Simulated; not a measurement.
Reactions of CH9BGeSi (`B[CH]([SiH3])[GeH3]`).

Calculated with an electronic-structure code (gas phase, PBE0-D4/def2-TZVP geometries, no zero-point term in ΔE). CBS: MP2 limit from def2 TZ/QZ plus the TZ coupled-cluster correction, frozen cores. This one scheme is used for every species. For Ge outer-core shells are correlated without core-valence functions, which leaves a few kJ/mol of doubt a bond. Scalar relativity is left out up to krypton. Each species was taken in one conformer, which may not be the lowest.

Problem. Order these by ΔE at CCSD(T)/CBS, lowest first. (Estimate.)
A. `B[CH]([SiH3])[GeH3]` + `O[SiH2]F` → `F[SiH2][O][GeH3]` + `BC[SiH3]`
B. `B[CH]([SiH3])[GeH3]` + `OO` → `BO` + `O[CH]([SiH3])[GeH3]`
C. `B[CH]([SiH3])[GeH3]` + `OB(O)[SiH3]` → `OB([SiH3])O[SiH3]` + `B[CH2][GeH3]`
D. `B[CH]([SiH3])[GeH3]` + `S[SiH2]Cl` → `Cl[SiH2][S][GeH3]` + `BC[SiH3]`
E. `B[CH]([SiH3])[GeH3]` + `C#C[SiH2]S` → `C#C[SiH2]S[SiH3]` + `B[CH2][GeH3]`

Solution. B (-78.2 kcal/mol), C (-20.7 kcal/mol), E (-12.6 kcal/mol), D (-10.1 kcal/mol), A (-7.3 kcal/mol).

Largest T1 diagnostic: 0.014, for `BO`.

Wall-clock times of runs on species here (4 to 13 atoms): PBE0-D4/def2-TZVP relaxation (14 runs), 3.9 to 96 s each; PBE0-D4/def2-TZVP vibrational analysis (10 runs), 4 s to 2 min each. They ran on 2 to 4 threads of various Arm Neoverse processors (where recorded). Some hosts were shared, and the program was a development build.
